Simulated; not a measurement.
C₂H₂₈Sn₁₃, a nanocrystal cut from the lattice of tin (2 of the caps CH3). Charge 0, multiplicity 1. Geometry PBE-D4/def2-SVP.

```xyz
43

Sn    1.254    0.757   -5.591
Sn   -0.533    3.203    3.292
Sn    0.513    1.959   -1.083
Sn    0.810   -2.508    0.205
Sn    1.499   -3.758   -4.278
Sn   -0.224   -1.257    4.668
Sn   -0.625    1.379   -3.592
Sn    2.911   -1.430   -4.979
Sn   -1.544    2.531    0.753
Sn    1.090    1.221    4.449
Sn   -0.356   -3.417   -2.190
Sn   -1.154   -2.260    2.206
Sn    2.215   -0.109   -0.222
C    -1.905   -1.042    6.051
C    -2.792    4.139   -0.047
H     0.424    0.427   -7.082
H     2.247    2.154   -5.869
H    -1.858    3.531    4.372
H     0.366    4.685    3.161
H     1.485    3.392   -1.286
H     1.958   -3.712    0.721
H     0.677   -4.352   -5.689
H     2.638   -4.983   -3.808
H    -1.529   -0.690    7.031
H    -2.627   -0.307    5.647
H    -2.407   -2.021    6.178
H     0.882   -2.424    5.336
H    -1.569    2.745   -4.109
H    -1.730    0.052   -3.417
H     3.909   -1.778   -6.359
H     3.973   -0.993   -3.679
H    -3.178    3.839   -1.040
H    -3.640    4.323    0.640
H    -2.191    5.062   -0.149
H    -2.532    1.106    0.903
H     2.544    1.063    3.517
H     1.561    1.748    6.038
H    -1.573   -2.283   -2.687
H    -1.163   -4.929   -1.900
H    -2.417   -1.235    1.598
H    -1.869   -3.826    2.459
H     3.452   -0.374   -1.413
H     3.005    0.372    1.248
```

In the def2 sets Sn takes a core potential; there is no spin–orbit coupling. Single mean-field runs in def2-SVP, def2-TZVP are fitted with def2-universal-jkfit.

**Question.** Estimate the orbital energies around the gap (eV) with PBE-D4/def2-SVP, PBE-D4/def2-TZVP, BLYP-D4/def2-SVP, r2SCANh-D4/def2-SVP, PBE0-D4/def2-SVP.

**Answer.** 
```json
{"orbital": "HOMO−13", "PBE-D4/def2-SVP": "-7.39", "PBE-D4/def2-TZVP": "-7.46", "BLYP-D4/def2-SVP": "-7.23", "r2SCANh-D4/def2-SVP": "-8.14", "PBE0-D4/def2-SVP": "-8.58"}
{"orbital": "HOMO−12", "PBE-D4/def2-SVP": "-7.32", "PBE-D4/def2-TZVP": "-7.39", "BLYP-D4/def2-SVP": "-7.14", "r2SCANh-D4/def2-SVP": "-8.05", "PBE0-D4/def2-SVP": "-8.46"}
{"orbital": "HOMO−11", "PBE-D4/def2-SVP": "-7.12", "PBE-D4/def2-TZVP": "-7.19", "BLYP-D4/def2-SVP": "-6.94", "r2SCANh-D4/def2-SVP": "-7.83", "PBE0-D4/def2-SVP": "-8.24"}
{"orbital": "HOMO−10", "PBE-D4/def2-SVP": "-7.01", "PBE-D4/def2-TZVP": "-7.08", "BLYP-D4/def2-SVP": "-6.85", "r2SCANh-D4/def2-SVP": "-7.71", "PBE0-D4/def2-SVP": "-8.11"}
{"orbital": "HOMO−9", "PBE-D4/def2-SVP": "-6.96", "PBE-D4/def2-TZVP": "-7.03", "BLYP-D4/def2-SVP": "-6.79", "r2SCANh-D4/def2-SVP": "-7.66", "PBE0-D4/def2-SVP": "-8.05"}
{"orbital": "HOMO−8", "PBE-D4/def2-SVP": "-6.79", "PBE-D4/def2-TZVP": "-6.87", "BLYP-D4/def2-SVP": "-6.63", "r2SCANh-D4/def2-SVP": "-7.47", "PBE0-D4/def2-SVP": "-7.86"}
{"orbital": "HOMO−7", "PBE-D4/def2-SVP": "-6.62", "PBE-D4/def2-TZVP": "-6.69", "BLYP-D4/def2-SVP": "-6.44", "r2SCANh-D4/def2-SVP": "-7.27", "PBE0-D4/def2-SVP": "-7.65"}
{"orbital": "HOMO−6", "PBE-D4/def2-SVP": "-6.47", "PBE-D4/def2-TZVP": "-6.54", "BLYP-D4/def2-SVP": "-6.29", "r2SCANh-D4/def2-SVP": "-7.10", "PBE0-D4/def2-SVP": "-7.46"}
{"orbital": "HOMO−5", "PBE-D4/def2-SVP": "-6.40", "PBE-D4/def2-TZVP": "-6.48", "BLYP-D4/def2-SVP": "-6.22", "r2SCANh-D4/def2-SVP": "-7.02", "PBE0-D4/def2-SVP": "-7.39"}
{"orbital": "HOMO−4", "PBE-D4/def2-SVP": "-6.28", "PBE-D4/def2-TZVP": "-6.35", "BLYP-D4/def2-SVP": "-6.09", "r2SCANh-D4/def2-SVP": "-6.88", "PBE0-D4/def2-SVP": "-7.23"}
{"orbital": "HOMO−3", "PBE-D4/def2-SVP": "-6.19", "PBE-D4/def2-TZVP": "-6.25", "BLYP-D4/def2-SVP": "-5.97", "r2SCANh-D4/def2-SVP": "-6.77", "PBE0-D4/def2-SVP": "-7.10"}
{"orbital": "HOMO−2", "PBE-D4/def2-SVP": "-6.07", "PBE-D4/def2-TZVP": "-6.14", "BLYP-D4/def2-SVP": "-5.87", "r2SCANh-D4/def2-SVP": "-6.65", "PBE0-D4/def2-SVP": "-6.98"}
{"orbital": "HOMO−1", "PBE-D4/def2-SVP": "-5.86", "PBE-D4/def2-TZVP": "-5.92", "BLYP-D4/def2-SVP": "-5.65", "r2SCANh-D4/def2-SVP": "-6.40", "PBE0-D4/def2-SVP": "-6.72"}
{"orbital": "HOMO", "PBE-D4/def2-SVP": "-5.84", "PBE-D4/def2-TZVP": "-5.90", "BLYP-D4/def2-SVP": "-5.62", "r2SCANh-D4/def2-SVP": "-6.38", "PBE0-D4/def2-SVP": "-6.69"}
{"orbital": "LUMO", "PBE-D4/def2-SVP": "-2.48", "PBE-D4/def2-TZVP": "-2.61", "BLYP-D4/def2-SVP": "-2.43", "r2SCANh-D4/def2-SVP": "-2.09", "PBE0-D4/def2-SVP": "-1.77"}
{"orbital": "LUMO+1", "PBE-D4/def2-SVP": "-2.34", "PBE-D4/def2-TZVP": "-2.47", "BLYP-D4/def2-SVP": "-2.24", "r2SCANh-D4/def2-SVP": "-1.98", "PBE0-D4/def2-SVP": "-1.68"}
{"orbital": "LUMO+2", "PBE-D4/def2-SVP": "-2.00", "PBE-D4/def2-TZVP": "-2.14", "BLYP-D4/def2-SVP": "-1.92", "r2SCANh-D4/def2-SVP": "-1.60", "PBE0-D4/def2-SVP": "-1.29"}
{"orbital": "LUMO+3", "PBE-D4/def2-SVP": "-1.94", "PBE-D4/def2-TZVP": "-2.08", "BLYP-D4/def2-SVP": "-1.84", "r2SCANh-D4/def2-SVP": "-1.55", "PBE0-D4/def2-SVP": "-1.23"}
{"orbital": "LUMO+4", "PBE-D4/def2-SVP": "-1.79", "PBE-D4/def2-TZVP": "-1.96", "BLYP-D4/def2-SVP": "-1.63", "r2SCANh-D4/def2-SVP": "-1.45", "PBE0-D4/def2-SVP": "-1.15"}
{"orbital": "LUMO+5", "PBE-D4/def2-SVP": "-1.68", "PBE-D4/def2-TZVP": "-1.86", "BLYP-D4/def2-SVP": "-1.52", "r2SCANh-D4/def2-SVP": "-1.34", "PBE0-D4/def2-SVP": "-1.03"}
```

Wall times with 43 atoms in the input: BLYP-D4/def2-SVP single point, 4 s; PBE-D4/def2-SVP single point, 4.1 s; r2SCANh-D4/def2-SVP single point, 5 s; PBE-D4/def2-TZVP single point, 6.5 s; PBE0-D4/def2-SVP single point, 6.5 s. They ran on one NVIDIA H100 GPU, with 2 threads of AMD EPYC 7R13. Launch command: `dft run in.yaml --threads 2 --pin off --events-out ev --progress --plain --max-ram 22528MiB --backend cuda --devices 0, --max-vram 18GiB`. This isn't a like-for-like benchmark. The hosts and some GPUs were shared with other jobs. The program was a development build.
